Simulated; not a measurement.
`CN(C)[SiH2]S` and `C[N](C)[Mg][F]` differ in one atom or group.

PBE0-D4/def2-TZVP geometries, multiplicity 1. Each molecule was computed in one conformer, which needn't be the lowest.

```
                                          property  `CN(C)[SiH2]S`
               HOMO energy (B3LYP/def2-TZVPP) / eV           -6.36
             LUMO energy (ωB97M-V/def2-TZVPP) / eV            2.02
               HOMO–LUMO gap (PBE/def2-TZVPP) / eV            4.84
  size of the dipole moment (B3LYP/def2-TZVPP) / D            1.93
                LUMO energy (PBE0/def2-TZVPP) / eV            0.39
size of the dipole moment (ωB97M-V/def2-TZVPP) / D            1.93
```

**Question.** Give the same properties after the change, and the shifts. (Estimate.)

**Answer.** The calculation gave: 
```csv
property,`C[N](C)[Mg][F]`,shift
HOMO energy (B3LYP/def2-TZVPP) / eV,-5.52,0.84
LUMO energy (ωB97M-V/def2-TZVPP) / eV,-0.01,-2.03
HOMO–LUMO gap (PBE/def2-TZVPP) / eV,2.44,-2.40
size of the dipole moment (B3LYP/def2-TZVPP) / D,1.74,-0.19
LUMO energy (PBE0/def2-TZVPP) / eV,-1.28,-1.67
size of the dipole moment (ωB97M-V/def2-TZVPP) / D,1.71,-0.22
```

With PBE0 the HOMO rises by 0.87 eV and the LUMO falls by 1.67 eV, so the gap narrows by about 2.54 eV. PBE moves the HOMO by 0.84 eV and ωB97M-V by 0.82 eV. Dipoles are sizes alone; their direction can turn.

B3LYP here is the variant with VWN-RPA as its local correlation; programs differ in this.

Positive LUMOs are unbound, so they and the gaps depend on the basis.

Wall-clock times of runs on species here (11 to 14 atoms): PBE0-D4/def2-TZVPP single point (2 runs), 1.8 to 4 s each; B97M-V/def2-TZVPP single point, 4.5 s; wB97M-V/def2-TZVPP single point (2 runs), 6.5 to 16 s each; PBE0-D4/def2-TZVP relaxation (2 runs), 12 to 31 s each; PBE0-D4/def2-TZVP vibrational analysis, 1.8 min. They ran on 4 threads of Arm Neoverse V2 or Intel Xeon Platinum 8488C. The hosts were shared, so the times are rough. The program was a development build.
